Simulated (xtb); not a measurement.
Here is a job for xtb.
```
$ xtb mol.xyz --gfn 2 --chrg 1 --alpb ether --json

# file mol.xyz
19

C      1.55017480     2.52376653     0.43186327
B      0.74441431     1.20639358     0.21146577
O     -0.63297883     1.19769932     0.08470926
B     -1.40764061     0.15281059    -0.10721144
C     -2.96598204     0.14797066    -0.23653381
O     -0.69256398    -1.12749516    -0.19046388
B      0.76911319    -1.19419293    -0.06915601
C      1.46627084    -2.58911906    -0.18322750
O      1.35348684    -0.03089726     0.11833668
H      1.62532102     3.08286401    -0.50051865
H      2.56270630     2.34106553     0.77664846
H      1.05399689     3.19003835     1.13286680
H     -3.43049075     0.35078071     0.72812695
H     -3.30896210     0.94805819    -0.88868509
H     -3.38149943    -0.78580665    -0.60502846
H     -1.19421256    -1.94211873    -0.32808476
H      0.78690927    -3.43516332    -0.12737374
H      2.22242057    -2.71480915     0.58851612
H      2.00804252    -2.67012884    -1.12522737
```

### Question
What does this run give for the HOMO-LUMO gap, partial charges in atom order?

### Answer

```
Quantity                                                                                                                                                                                                           Value
-----------------------------  -----------------------------------------------------------------------------------------------------------------------------------------------------------------------------------------
HOMO-LUMO gap                                                                                                                                                                                                    5.01 eV
partial charges in atom order  C1 -0.24, B2 0.45, O3 -0.32, B4 0.44, C5 -0.25, O6 -0.29, B7 0.44, C8 -0.25, O9 -0.32, H10 0.11, H11 0.09, H12 0.10, H13 0.12, H14 0.11, H15 0.09, H16 0.42, H17 0.09, H18 0.11, H19 0.12
```
